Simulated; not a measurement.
Cu13+, configuration [He] 2s2 2p5.75 3s2 3p4 4f0.25 (fractional occupations, a model configuration). Method: Dirac Kohn-Sham, PW91, spin-unpolarised, spherical densities, finite nucleus; open shells fill j = l - 1/2 first; Fermi nuclear charge, rms radius 3.8823 fm; computed with a radial shooting solver on a logarithmic mesh with Libxc functionals.

Unscreened Slater integrals over Kohn-Sham orbitals (hartree). Large and small components are both included. Empty in this configuration: 3d3/2.

\begin{tabular}{lr}
integral & value \\ \hline
F0(4f5/2,4f5/2) & 0.74984 \\
F2(4f5/2,4f5/2) & 0.40892 \\
F4(4f5/2,4f5/2) & 0.27010 \\
F0(4f5/2,3p3/2) & 0.91213 \\
F2(4f5/2,3p3/2) & 0.35025 \\
G2(4f5/2,3p3/2) & 0.25145 \\
G4(4f5/2,3p3/2) & 0.16777 \\
F0(4f5/2,3p1/2) & 0.91317 \\
G2(4f5/2,3p1/2) & 0.24751 \\
F0(4f5/2,3s1/2) & 0.91286 \\
G3(4f5/2,3s1/2) & 0.20204 \\
F0(4f5/2,3d3/2) & 0.91868 \\
F2(4f5/2,3d3/2) & 0.31584 \\
G1(4f5/2,3d3/2) & 0.28732 \\
G3(4f5/2,3d3/2) & 0.17143 \\
F0(3p3/2,3p3/2) & 1.4678 \\
F2(3p3/2,3p3/2) & 0.74418 \\
F0(3p3/2,3p1/2) & 1.4745 \\
G2(3p3/2,3p1/2) & 0.74645 \\
F0(3p3/2,3s1/2) & 1.4620 \\
G1(3p3/2,3s1/2) & 0.96451 \\
F0(3p3/2,3d3/2) & 1.5150 \\
F2(3p3/2,3d3/2) & 0.74066 \\
G1(3p3/2,3d3/2) & 0.83499 \\
G3(3p3/2,3d3/2) & 0.54504 \\
F0(3p1/2,3p1/2) & 1.4814 \\
F0(3p1/2,3s1/2) & 1.4686 \\
G1(3p1/2,3s1/2) & 0.96531 \\
F0(3p1/2,3d3/2) & 1.5229 \\
G1(3p1/2,3d3/2) & 0.84734 \\
F0(3s1/2,3s1/2) & 1.4588 \\
F0(3s1/2,3d3/2) & 1.5100 \\
G2(3s1/2,3d3/2) & 0.64289 \\
F0(3d3/2,3d3/2) & 1.5951 \\
F2(3d3/2,3d3/2) & 0.81169 \\
\end{tabular}

Cost: the calculation behind this took 0.07 s of wall time on one thread (processor not recorded).
